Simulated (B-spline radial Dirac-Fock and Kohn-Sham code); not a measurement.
Form factor and incoherent scattering function of C⁴⁺

System: the C⁴⁺ ion, configuration 1s2, inside a Watson sphere of charge -4 and radius 2 Å (a model of the Madelung potential; inside it an electron's potential energy is raised by 28.8 eV).

Input file task.json (cfg lists n, l and occupation; rrms is the nuclear radius in fm):

```json
{"items": [{
  "Z": 6,
  "q": 4,
  "cfg": [[1, 0, 2]],
  "A": 12,
  "rrms": 2.4702,
  "watson": [-4, 2.0],
  "do": ["scatter"],
  "s": [0.0, 0.06, 0.07, 0.09, 0.11, 0.14, 0.18, 0.23, 0.29, 0.36, 0.46, 0.58, 0.73, 0.92, 1.17, 1.47, 1.86, 2.36, 2.98, 3.76, 4.76, 6.02, 7.6],
  "pz": [0, 0.1, 0.13, 0.18, 0.23, 0.31, 0.41, 0.54, 0.72, 0.95, 1.3, 1.7, 2.2, 2.9, 3.9, 5.2, 6.9, 9.1, 12.0, 16.0, 21.0],
  "hv_scatter": [1000, 2000, 10000, 20000, 50000, 100000, 200000, 500000]
}]}
```

Command: `python xray_run.py task.json out`

Calculated with a B-spline atomic structure program, using relativistic Hartree-Fock (Dirac-Fock) wave functions, averaged over the configuration. f₀ is the Fourier transform of the spherical electron density, S the Waller-Hartree incoherent function, and s = sin θ/λ.

```tsv
s (Å⁻¹)	f₀	S
0	2.000	0.000
0.06	1.995	0.010
0.07	1.993	0.014
0.09	1.989	0.023
0.11	1.983	0.034
0.14	1.973	0.054
0.18	1.955	0.089
0.23	1.928	0.142
0.29	1.887	0.220
0.36	1.829	0.327
0.46	1.733	0.499
0.58	1.600	0.720
0.73	1.421	0.991
0.92	1.193	1.289
1.17	0.920	1.577
1.47	0.658	1.784
1.86	0.420	1.912
2.36	0.241	1.971
2.98	0.127	1.992
3.76	0.062	1.998
4.76	0.028	2.000
6.02	0.012	2.000
7.6	0.005	2.000
```

f₀ starts at the number of electrons, 2, and has fallen to half at s ≈ 1.10 Å⁻¹. The sum of ⟨r²⟩ over the electrons is 0.1912 bohr².
